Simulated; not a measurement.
Er5+, 63 electrons, occupied as [Xe] 4f(5/2: 6, 7/2: 2) 6p(1/2: 1, 3/2: 0) (not the ground configuration). Method: Dirac Kohn-Sham, relativistic LDA (MacDonald-Vosko exchange, VWN5 correlation), spin-unpolarised, spherical densities, finite nucleus; Fermi nuclear charge, rms radius 5.2516 fm; computed with a radial shooting solver on a logarithmic mesh with Libxc functionals.

Unscreened Slater integrals over Kohn-Sham orbitals (hartree). Large and small components are both included. Empty in this configuration: 6p3/2.

\begin{tabular}{lr}
integral & value \\ \hline
F0(6p1/2,6p1/2) & 0.33136 \\
F0(6p1/2,4f7/2) & 0.43638 \\
G4(6p1/2,4f7/2) & 0.018351 \\
F0(6p1/2,4f5/2) & 0.43673 \\
G2(6p1/2,4f5/2) & 0.019398 \\
F0(6p1/2,5p3/2) & 0.40425 \\
G2(6p1/2,5p3/2) & 0.035161 \\
F0(6p1/2,6p3/2) & 0.32426 \\
G2(6p1/2,6p3/2) & 0.17616 \\
F0(4f7/2,4f7/2) & 1.3603 \\
F2(4f7/2,4f7/2) & 0.66329 \\
F4(4f7/2,4f7/2) & 0.41959 \\
F6(4f7/2,4f7/2) & 0.30286 \\
F0(4f7/2,4f5/2) & 1.3673 \\
F2(4f7/2,4f5/2) & 0.66659 \\
F4(4f7/2,4f5/2) & 0.42167 \\
G2(4f7/2,4f5/2) & 0.66459 \\
G4(4f7/2,4f5/2) & 0.42047 \\
G6(4f7/2,4f5/2) & 0.30350 \\
F0(4f7/2,5p3/2) & 0.82393 \\
F2(4f7/2,5p3/2) & 0.27321 \\
G2(4f7/2,5p3/2) & 0.11751 \\
G4(4f7/2,5p3/2) & 0.096728 \\
F0(4f7/2,6p3/2) & 0.42027 \\
F2(4f7/2,6p3/2) & 0.068453 \\
G2(4f7/2,6p3/2) & 0.018055 \\
G4(4f7/2,6p3/2) & 0.016974 \\
F0(4f5/2,4f5/2) & 1.3743 \\
F2(4f5/2,4f5/2) & 0.67001 \\
F4(4f5/2,4f5/2) & 0.42384 \\
F0(4f5/2,5p3/2) & 0.82537 \\
F2(4f5/2,5p3/2) & 0.27121 \\
G2(4f5/2,5p3/2) & 0.11504 \\
G4(4f5/2,5p3/2) & 0.094999 \\
F0(4f5/2,6p3/2) & 0.42059 \\
F2(4f5/2,6p3/2) & 0.067821 \\
G2(4f5/2,6p3/2) & 0.017852 \\
G4(4f5/2,6p3/2) & 0.016783 \\
F0(5p3/2,5p3/2) & 0.67912 \\
F2(5p3/2,5p3/2) & 0.36890 \\
F0(5p3/2,6p3/2) & 0.39043 \\
F2(5p3/2,6p3/2) & 0.12218 \\
G0(5p3/2,6p3/2) & 0.024182 \\
G2(5p3/2,6p3/2) & 0.034033 \\
F0(6p3/2,6p3/2) & 0.31782 \\
F2(6p3/2,6p3/2) & 0.17470 \\
\end{tabular}

The calculation behind this took 0.15 s (wall time) on one thread (processor not recorded).
